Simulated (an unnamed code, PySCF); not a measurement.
C₂H₇N₂, SMILES C(CN)[NH] (connectivity only; charge and spin as stated), charge -1, multiplicity 1. Atoms are numbered in the order given.

```xyz
11

N      1.8736    -0.2946    -0.5333
C      0.7358    -0.1968     0.2846
C     -0.6216     0.0883    -0.4071
N     -1.7255     0.1509     0.5598
H      2.0594     0.6320    -0.9304
H      0.7601     0.5952     1.1194
H      0.5878    -1.1502     0.8430
H     -0.8074    -0.7154    -1.1382
H     -0.4995     1.0287    -0.9821
H     -1.3731     0.6138     1.3982
H     -2.4948     0.7193     0.2192
```
Charge -1, spin multiplicity 1.

Geometry: PBE0-D3(BJ)/def2-SVPD. The spin state was assumed, not searched. The isomer is the one that the SMILES or the coordinates give; other isomers of the formula were not compared. The values are those of a single conformer.

Two levels are set side by side: PBE-D3(BJ)/def2-SVPD (unnamed code) and PBE0-D3(BJ)/def2-SVPD (unnamed code). Each level has its own optimised geometry; the coordinates shown are those of the second. Frequencies come from the Hessian of PySCF at each geometry. Differences are taken from unrounded values.

| quantity | PBE0-D3(BJ) | PBE-D3(BJ) | PBE-D3(BJ) minus PBE0-D3(BJ) |
|---|---|---|---|
| mean bond length (Å) | 1.196 | 1.207 | 0.011 |
| bond N1–C2 (Å) | 1.405 | 1.408 | 0.004 |
| bond C2–C3 (Å) | 1.550 | 1.565 | 0.016 |
| bond C3–N4 (Å) | 1.469 | 1.483 | 0.014 |
| bond N1–H5 (Å) | 1.025 | 1.035 | 0.010 |
| bond C2–H6 (Å) | 1.151 | 1.169 | 0.018 |
| bond C2–H7 (Å) | 1.115 | 1.124 | 0.009 |
| bond C3–H8 (Å) | 1.102 | 1.111 | 0.008 |
| bond C3–H9 (Å) | 1.109 | 1.117 | 0.008 |
| bond N4–H10 (Å) | 1.020 | 1.034 | 0.013 |
| bond N4–H11 (Å) | 1.015 | 1.025 | 0.010 |
| highest harmonic wavenumber (cm⁻¹) | 3592 | 3453 | -139 |
| mean harmonic wavenumber (cm⁻¹) | 1527 | 1468 | -59 |
| zero-point energy (kcal/mol) | 58.94 | 56.66 | -2.28 |

GGA bonds tend to be longer and softer than those of functionals with exact exchange. Differences between two approximate levels are no errors against the true value.
